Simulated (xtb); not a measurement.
MoO3, charge -1, doublet, geometry from GFN2-xTB (such geometries of metal compounds can be far from the true shape) (the multiplicity is a formal guess); GFN2-xTB with ALPB(water) (xtb).

Starting point, a job that works:

xtb was given this input:
```
$ xtb mol.xyz --gfn 2 --chrg -1 --uhf 1 --alpb water --json

# file mol.xyz
4

Mo    -0.00000000    -0.00000000    -0.00000000
O     -1.13954781    -1.20572993    -0.10136028
O     -0.10289809     1.32660944    -0.99606585
O      1.24244590    -0.12087951     1.09742613
```

It converges to -14.64141 Eh.

Edit:
```diff
-O     -1.13954781    -1.20572993    -0.10136028
+O    -0.51279651   -0.54257847   -0.04561213
```

Task: Predict the outcome of the edited job.

Result: Atom 2 was placed far too close to atom 1. The run ends without an error, but with the wrong result: 1.13180 Eh against -14.64141 Eh for the correct input (15.77 Eh). Signs: gap 3.39 eV in place of 3.63 eV; gradient norm 76.168 Eh/bohr in place of 0.004 Eh/bohr.

Edit:
```diff
-$ xtb mol.xyz --gfn 2 --chrg -1 --uhf 1 --alpb water --json
+$ xtb mol.xyz --gfn 2 --chrg 0 --uhf 1 --alpb water --json
```

Task: What does the program do after this edit?

Result: The charge was typed as 0. The run ends without an error, but with the wrong result: -14.20555 Eh against -14.64141 Eh for the correct input (273.5 kcal/mol). Signs: gap 0.08 eV in place of 3.63 eV; gradient norm 0.015 Eh/bohr in place of 0.004 Eh/bohr.

Edit:
```diff
-O     -1.13954781    -1.20572993    -0.10136028
-O     -0.10289809     1.32660944    -0.99606585
-O      1.24244590    -0.12087951     1.09742613
+O    -2.15343327   -2.27849935   -0.19154317
+O    -0.19444921    2.50692852   -1.88229166
+O     2.34788248   -0.22842917    2.07383483
```

Task: What does the program do after this edit?

Result: Coordinates in bohr were typed where the program reads ångström. The run doesn't converge: `-1- scf: Self consistent charge iterator did not converge`.

Edit:
```diff
-O     -0.10289809     1.32660944    -0.99606585
+0    -0.10289809    1.32660944   -0.99606585
```

Task: Predict the outcome of the edited job.

Result: The element symbol of atom 3 was typed as 0. The program stops before any SCF cycle: `-1- Error: Cannot map symbol to atomic number`.
